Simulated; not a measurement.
Results of a calculation; reference values are marked as such.
Pu+, configuration [Rn] 5f6 7f1 (not the ground configuration).

Level of theory: scalar-relativistic Kohn-Sham, r2SCAN, spin-unpolarised, spherical densities, finite nucleus; meta-GGA in the generalised Kohn-Sham scheme; Fermi nuclear charge, rms radius 5.8948 fm (a radial shooting solver on a logarithmic mesh with Libxc functionals).

Energy parts (hartree):
| part | energy |
|---|---|
| total | -29552.0507 |
| kinetic | 35024.4706 |
| electron-nucleus | -75021.3207 |
| Hartree | 10935.4819 |
| exchange-correlation | -490.6826 |

Orbitals (lengths in bohr, moments of r in powers of bohr; r(max) is where P^2 peaks):
orbital  occ.  eigenvalue (hartree)    r(max)      <r^2>
1s          2             -4495.235  0.007815  0.0002464
2s          2             -849.1536   0.04671   0.003668
2p          6             -700.5169   0.04015   0.003317
3s          2             -216.7158    0.1323    0.02347
3p          6             -175.5234    0.1356    0.02538
3d         10             -140.7718    0.1111    0.02120
4s          2             -56.49256    0.2944     0.1078
4p          6             -43.00064    0.3154     0.1263
4d         10             -29.72708    0.3184     0.1377
4f         14             -15.83117    0.2761     0.1355
5s          2             -12.95116    0.6098     0.4596
5p          6              -8.75052    0.6773     0.5847
5d         10              -4.37323    0.7620     0.8098
5f          6              -0.46589    0.9903      2.391
6s          2              -2.24924     1.300      2.270
6p          6              -1.25840     1.560      3.479
7f          1              -0.06125     16.79      279.4

The highest occupied level is 7f at -1.667 eV. Summed over all electrons, <r^2> = 336.4 bohr^2, which gives a Langevin (diamagnetic) susceptibility term of -266 x 10^-6 cm^3/mol. The electron density at the nucleus is 8.022e+06 e/bohr^3 (large components only). The density falls to 0.001 e/bohr^3 at r = 3.78 bohr.

Time and hardware: the calculation behind this took 0.18 s (wall time) on one thread (processor not recorded).
